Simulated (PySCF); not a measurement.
C9H6O.
SMILES: `C#CC(=O)C1=CC=CC=C1`

Torsions of this conformer, `[CH:1]#[C:2][C:3](=[O:4])[c:5]1[cH:6][cH:7][cH:8][cH:9][cH:10]1`: C2–C3–C5–C6 178°.

The closed-shell ground state was solved at several levels (PySCF, density fitting, gas phase, non-relativistic). Isolated species at its PBE0-D3(BJ)/def2-SVP geometry (one conformer only).

```json
{"level": "CAM-B3LYP/pcSseg-1", "basis functions": "200", "total energy (Eh)": "-421.4522", "HOMO (eV)": "-8.93", "LUMO (eV)": "-1.22", "gap (eV)": "7.71", "dipole (D)": "3.39"}
{"level": "B3LYP/pcJ-1", "basis functions": "330", "total energy (Eh)": "-421.7339", "HOMO (eV)": "-7.50", "LUMO (eV)": "-2.47", "gap (eV)": "5.03", "dipole (D)": "3.42"}
{"level": "CAM-B3LYP/def2-SVPD", "basis functions": "251", "total energy (Eh)": "-421.2028", "HOMO (eV)": "-8.94", "LUMO (eV)": "-1.31", "gap (eV)": "7.63", "dipole (D)": "3.46"}
```

Q: Estimate the row for PBE0/pcSseg-1, a basis of 200 functions; the other rows only guide the guess.

A: Total energy -421.1708 Eh, HOMO -7.76 eV, LUMO -2.33 eV, gap 5.43 eV, dipole 3.40 D.

Q: Over all these levels, which gives the widest orbital gap and which the narrowest?

A: CAM-B3LYP/pcSseg-1 (range-separated hybrid) has the widest, 7.71 eV, and B3LYP/pcJ-1 (global hybrid, 20 % exact exchange) the narrowest, 5.03 eV. Functional and basis both differ between the two, so the spread mixes both effects.

Q: How far do the dipole and the HOMO energy spread over the levels?

A: The dipole runs from 3.39 to 3.46 D (mean 3.42 D) and the HOMO from -8.94 to -7.50 eV.

Wall-clock times with 16 atoms in the input: PBE0/pcSseg-1 NMR shielding, 27 s; CAM-B3LYP/pcSseg-1 NMR shielding, 41 s; B3LYP/pcJ-1 indirect spin-spin coupling, 62 s; TDDFT CAM-B3LYP/def2-SVPD, 1.7 min. They ran on one thread of Intel Xeon Platinum 8559C (where recorded). The times give a sense of scale, and aren't a controlled comparison. Some hosts were shared, so the times are rough.
